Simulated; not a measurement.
The numbers below are computed, except where a source is named.
Species: the lawrencium ion Lr+. Configuration: [Rn] 5f14 7s2 (the NIST ground configuration). Level of theory: Dirac Kohn-Sham, PBE, spin-unpolarised, spherical densities, point nucleus (a radial shooting solver on a logarithmic mesh with Libxc functionals). Some entries of the table are withheld. Estimate them.

orbital  occ.  eigenvalue (eV)  <r^2> (bohr^2)  r(max) (bohr)
1s1/2       2        -153855.7       0.0001856       0.006450
2s1/2       2        -30060.57        0.002683        0.04032
2p1/2       2              (1)        0.001798        0.02769
2p3/2       4              (2)        0.002953        0.03820
3s1/2       2        -7853.218         0.01752         0.1148
3p1/2       2        -7404.512         0.01556         0.1056
3p3/2       4        -5780.564         0.02157         0.1261
3d3/2       4        -5114.157         0.01595        0.09608
3d5/2       6        -4810.731         0.01750         0.1013
4s1/2       2        -2131.844         0.07953         0.2545
4p1/2       2              (3)         0.07830         0.2498
4p3/2       4              (4)          0.1035         0.2882
4d3/2       4        -1162.095          0.1000         0.2746
4d5/2       6        -1084.515          0.1075         0.2850
4f5/2       6        -668.8105         0.09573         0.2365
4f7/2       8        -646.8846         0.09914         0.2409
5s1/2       2        -504.5116          0.3204         0.5147
5p1/2       2        -417.8017          0.3399         0.5242
5p3/2       4        -299.2027          0.4501         0.5999
5d3/2       4        -175.4149             (5)         0.6309
5d5/2       6        -158.1172             (6)         0.6541
6s1/2       2         -78.5121           1.539          1.072
6p1/2       2         -52.2305           1.906          1.156
6p3/2       4         -33.7136           2.834          1.379
5f5/2       6         -20.8797           1.158         0.7561
5f7/2       8         -18.2276           1.250         0.7726
7s1/2       2         -11.4728           11.35          2.772

Answer. 
(1) 2p1/2 eigenvalue (eV): -29061.16
(2) 2p3/2 eigenvalue (eV): -22214.84
(3) 4p1/2 eigenvalue (eV): -1924.284
(4) 4p3/2 eigenvalue (eV): -1477.599
(5) 5d3/2 <r^2> (bohr^2): 0.5361
(6) 5d5/2 <r^2> (bohr^2): 0.5806

Timing: the run behind this needed 0.24 s (wall time) on one thread (processor not recorded).
